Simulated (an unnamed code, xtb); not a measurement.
One start relaxed at several levels (xtb for GFN2-xTB, else the unnamed code in def2-TZVP; the unnamed code runs unrestricted): C4H5Si (intended: SMILES [C]1=CC=C[SiH2]1), bond C2-H6 stretched by 0.5 A.

```xyz
10

C      1.1292     0.1720    -0.9861
C      1.0746    -0.9192    -0.2429
C     -0.0713    -0.9722     0.6768
C     -0.9015     0.0765     0.6450
Si    -0.2977     1.3429    -0.6312
H      2.1099    -2.1116    -0.2669
H     -0.1948    -1.8334     1.3236
H     -1.7725     0.1344     1.2775
H     -1.2074     1.5065    -1.7619
H      0.1317     2.6039    -0.0342
```
Charge 0, spin multiplicity 2.

Bonds are judged by distance (1.2 times the sum of covalent radii, 1.32 for bridging hydrogen, 1.5 where pieces are held stiffly; atoms across a flat four-ring of two O, N, S or halogen bridges, and doubly bridged s-block atoms, are not joined).

The multiplicity alone is fixed; the levels may sit in different spatial states.

```
level     first stationary point  lowering from it (kcal/mol)  final structure  point group   C–C bonds (Å)  C–Si bonds (Å)   C–H bonds (Å)  lowest mode (cm⁻¹)  rough cost (core-s, shared machine)
--------  ----------------------  ---------------------------  ---------------  -----------  --------------  --------------  --------------  ------------------  -----------------------------------
GFN2-xTB                 minimum                          0.0       same bonds           Cs  1.321 to 1.471  1.879 to 1.897  1.078 to 1.082                 207                                    -
PBE                      minimum                          0.0       same bonds           Cs  1.335 to 1.496  1.870 to 1.882  1.090 to 1.096                 189                                  500
PBE0                     minimum                          0.0       same bonds           Cs  1.325 to 1.490  1.860 to 1.871  1.083 to 1.088                 211                                  900
```

GFN2-xTB: This xTB method has no spin polarisation; the multiplicity only sets the occupations.
PBE: At the end point <S²> = 0.76.
PBE0: At the end point <S²> = 0.78.
